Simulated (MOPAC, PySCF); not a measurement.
CClGeN, SMILES `[C-]#[N+][Ge][Cl]` (lower singlet), neutral singlet in the gas phase. This singlet lies 2.52 eV below the relaxed triplet at the level frozen-core CCSD(T)/cc-pVTZ // B3LYP-D3(BJ)/def2-TZVP (unnamed code).

Cartesian coordinates (Å):
```xyz
4

C     -1.9296    -0.3976     0.1126
N     -0.8483    -0.0118    -0.1452
Ge     0.6878     1.0347    -0.5209
Cl     2.0901    -0.6253    -0.8075
```
Charge 0, multiplicity 1.

All levels are single points at this geometry (B3LYP-D3(BJ)/def2-TZVP); Pople sets use spherical d functions. Orbital energies aren't observables, and empty levels follow the basis.

```csv
level,HOMO (eV),LUMO (eV),gap (eV),dipole (D),"vertical IE, Delta-SCF (eV)"
B3LYP-D3(BJ)/def2-TZVP in PySCF,-8.28,-3.81,4.47,3.42,–
B3LYP/3-21G in PySCF,-7.92,-3.75,4.18,3.30,–
BP86/6-31G* in PySCF,-6.97,-4.43,2.54,2.98,–
SVWN5/6-31G* in PySCF,-6.90,-4.54,2.36,2.97,–
HF/STO-3G in PySCF,-8.44,2.72,11.16,3.27,–
PM6 in MOPAC,-9.80,-1.65,8.15,3.55,–
```
